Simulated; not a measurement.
These are the eigenvalues of the occupied orbitals of an atom or ion with whole-number occupations (hartree). All-electron calculation, scalar-relativistic Kohn-Sham, exchange-only LDA, spin-polarised, spherical densities, point nucleus. Program: a radial shooting solver on a logarithmic mesh with Libxc functionals.

orbital  eigenvalue
1s        -4700.659
2s        -959.6941
2p        -802.9022
3s        -307.8890
3p        -264.5200
3d        -229.4613
4s        -134.5045
4p        -119.0855
4d        -105.3015

Which element is it, and in what charge state? The configuration may be excited. Open shells, if any, are filled with parallel spins first.

Answer. Z = 95, americium, charge +49: Am49+ in [Kr] 4d10. The list shows which subshells hold electrons but not how many an open one holds; the 1s level, -4700.7 hartree, gives Z - s = 97.0 by -(Z - s)^2/2, which with screening and relativity narrows Z to a few neighbours, and the depths of the outer levels then fix element, charge and occupations together.

The run behind this took 0.22 s on one thread (processor not recorded).
